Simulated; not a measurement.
Charge is removed step by step from the 4d down level of Pa43+, starting from [Kr] 4d(up 5, down 5) 4f2. Method: scalar-relativistic Kohn-Sham, PBEsol, spin-polarised, spherical densities, point nucleus; open shells are filled with parallel spins first (spin-orbit coupling, left out, can overturn this in heavy ions); computed with a radial shooting solver on a logarithmic mesh with Libxc functionals.

removed (e) = 0: E - E(0) (eV) 0.000; eigenvalue (eV) -2327.7; E minus straight line (eV) 0.000
removed (e) = 0.25: E - E(0) (eV) 583.57; eigenvalue (eV) -2344.5; E minus straight line (eV) -6.334
removed (e) = 0.5: E - E(0) (eV) 1171.4; eigenvalue (eV) -2361.4; E minus straight line (eV) -8.450
removed (e) = 0.75: E - E(0) (eV) 1763.4; eigenvalue (eV) -2378.3; E minus straight line (eV) -6.341
removed (e) = 1: E - E(0) (eV) 2359.6; eigenvalue (eV) -2395.3; E minus straight line (eV) 0.000

Removing the whole electron costs 2359.6 eV by Delta-SCF, against 2327.7 eV from minus the eigenvalue at the starting occupation. Slater's transition state (half an electron removed) gives 2361.4 eV. Integrating minus the eigenvalue over the occupation (Janak's theorem) gives 2361.4 eV. In this scalar-relativistic scheme the density is built from large components alone, so the theorem holds only approximately. The mean slope of the eigenvalue, de/dn, is 67.6 eV per electron.

Time and hardware: 5 timed runs behind this took 0.21 s of wall time each, on one thread (processor not recorded).
